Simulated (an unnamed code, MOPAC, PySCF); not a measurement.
Pair of molecules: CH2O (SMILES C=O) (first 4 atoms) with GeH4 (SMILES [GeH4]); geometry from B3LYP-D3(BJ)/def2-TZVP, rigid monomers moved along the line of their centres of mass till O2···Ge5 is 4.55 Å.
(charge 0, multiplicity 1):
```csv
atom,x (Å),y (Å),z (Å)
C,0.3917,-0.2763,-0.1906
O,0.8273,0.5195,0.5945
H,-0.2521,-1.1179,0.1281
H,0.6116,-0.2092,-1.2728
Ge,-0.4287,-0.3284,4.8867
H,-0.9950,-1.3033,3.8407
H,-0.9153,1.0953,4.5939
H,1.1030,-0.3886,4.8832
H,-0.9464,-0.7631,6.2712
```

Monomers are frozen at their geometry in the pair; levels with a basis set take the counterpoise correction. Rows marked so take none.

Correlated levels freeze the cores. Filled d and f shells under p-block atoms count as core. CBS(a, b) extrapolates the correlation energy as X⁻³ and adds the Hartree–Fock energy of set b. Rows in 6-31G*, STO-3G carry no dispersion term and start afresh at each structure (6-31G* with six Cartesian d functions); the Pople sets are all-electron and without relativity. MP2/6-31G* freezes PySCF's default core, which leaves 3d correlated. The state reached by PM6 isn't checked.

Programs: unnamed code; MOPAC for PM6 (differences of heats of formation); PySCF for 6-31G* rows, STO-3G rows, the dispersion terms. Values without a source in brackets are computed.

| level | interaction energy (kcal/mol) |
|---|---|
| PM6 | -0.07 |
| HF/STO-3G (no counterpoise) | -0.13 |
| HF/6-31G* (no counterpoise) | -0.64 |
| r2SCAN/def2-TZVPPD | -0.33 |
| B3LYP/6-31G* (no counterpoise) | -0.73 |
| B3LYP-D4/def2-TZVPPD | ? |
| wB97X-V/def2-TZVPPD | -0.53 |
| MP2/6-31G* | ? |
| MP2/CBS(aug-cc-pVDZ, aug-cc-pVTZ) | -0.53 |

Task: What belongs in the gaps?

Result: 
- B3LYP-D4/def2-TZVPPD, interaction energy (kcal/mol): -0.45
- MP2/6-31G*, interaction energy (kcal/mol): -0.29
